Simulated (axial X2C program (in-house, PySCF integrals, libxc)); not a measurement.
## Excited states of AcF by EOM-EE-CCSD

Calculated with an axial X2C code built on PySCF integrals: two-component X2C with atomic mean-field Coulomb and Gaunt terms, Gaussian nuclei, basis Ac dyall-cv3z, F dyall-av3z with contracted cores.

R = 2.115 Å (near the PBE0 minimum at charge 0 of the determinant lowest at the starting distance; the state shown can have its own minimum elsewhere).

Hartree–Fock spinors of AcF (one of each Kramers pair; a window near the gap, which can cut inner shells):

```csv
ω,occupied,ε (eV),character
1/2,yes,-24.44,"80% Ac p, 14% F p, 2% F s"
3/2,yes,-24.28,"97% Ac p, 2% F p"
1/2,yes,-16.34,"90% F p, 4% Ac d, 3% Ac f"
3/2,yes,-16.24,"89% F p, 4% Ac d, 3% Ac f"
1/2,yes,-15.86,"76% F p, 12% Ac p, 7% Ac d"
1/2,yes,-5.29,"80% Ac s, 7% Ac d, 6% Ac p"
1/2,no,0.25,"90% Ac p, 7% Ac d, 2% F p"
3/2,no,0.39,"94% Ac p, 4% Ac d, 2% F p"
1/2,no,0.60,"87% Ac p, 11% Ac d"
3/2,no,1.23,99% Ac d
5/2,no,1.28,99% Ac d
1/2,no,1.38,"86% Ac s, 7% F p, 4% Ac d"
```

Vertical excitation energies from the closed-shell determinant state of AcF:

| Ω | excitation (eV) | cm⁻¹ | hole of the leading pair | particle of the leading pair | weight of the pair (for Ω = 0 its time-reversed partner can hold as much again) | singles weight |
| --- | --- | --- | --- | --- | --- | --- |
| 1 | 1.055 | 8512 | 80% Ac sσ, 7% Ac dσ, 6% Ac pσ | 99% Ac dδ | 0.97 | 0.97 |
| 2 | 1.136 | 9161 | 80% Ac sσ, 7% Ac dσ, 6% Ac pσ | 98% Ac dδ | 0.64 | 0.97 |
| 3 | 1.264 | 10193 | 80% Ac sσ, 7% Ac dσ, 6% Ac pσ | 99% Ac dδ | 0.97 | 0.97 |

This point took 66 s on 1 thread of Arm Neoverse V2, with other jobs on the host.

Reference electrons by ω block (each with its −ω partner): 1/2: 29, 3/2: 14, 5/2: 5, 7/2: 1. 18 electrons of AcF correlated (inner shells frozen), 84 natural virtual spinors (a truncated set); levels can be off by some tenths of an eV. Roots sought by Ω: (0: 5, 1: 4, 2: 3, 3: 1); the list ends where they run out and leaves out roots under 60 % singles weight. The solver can skip a root, and states that need a further excitation, which the method places far too high, are missing though they may lie low or lowest. T1 of the reference 0.018 (Lee–Taylor). Number of frozen shells: Ac 5 s, 4 p, 3 d, 1 f; F 1 s.
